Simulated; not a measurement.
The program was given this input:
Input:
```yaml
crystal:
  periodic: [false, false, false]
  atoms:
    - {symbol: Si, position_ang: [1.57259310, -0.32787865, 0.43128443]}
    - {symbol: O, position_ang: [0.04546575, -0.19736209, -0.52085237]}
    - {symbol: Si, position_ang: [-1.59645535, 0.44638018, -0.13762810]}
    - {symbol: H, position_ang: [2.51490900, -0.40711010, -0.67455778]}
    - {symbol: H, position_ang: [1.51112540, 0.92190961, 1.16707567]}
    - {symbol: H, position_ang: [1.34061387, -1.54617037, 1.19083611]}
    - {symbol: H, position_ang: [0.08210873, -0.66697740, -1.36331658]}
    - {symbol: H, position_ang: [-2.19054693, -0.67297857, 0.57578869]}
    - {symbol: H, position_ang: [-2.06000854, 0.68633742, -1.49582128]}
    - {symbol: H, position_ang: [-1.22785623, 1.60486461, 0.65562572]}
basis:
  gaussian:
    orbitals: def2-SV_P_.json
total_charge: 1
magnetization: {spin_polarized: false}
correlation: {method: bccd_t}
```
The basis file holds def2-SV(P) in the JSON format of the Basis Set Exchange.

Give the total energy at the level BCCD(T)/def2-SV(P).

-656.719590 Ha

Give the coupled-cluster correlation energy (without the perturbative part) at the level BCCD(T)/def2-SV(P).

-0.3781 Eh

What number of basis functions does BCCD(T)/def2-SV(P) give?

64

Predict the MP2 correlation energy from BCCD(T)/def2-SV(P).

-0.3345 Eh
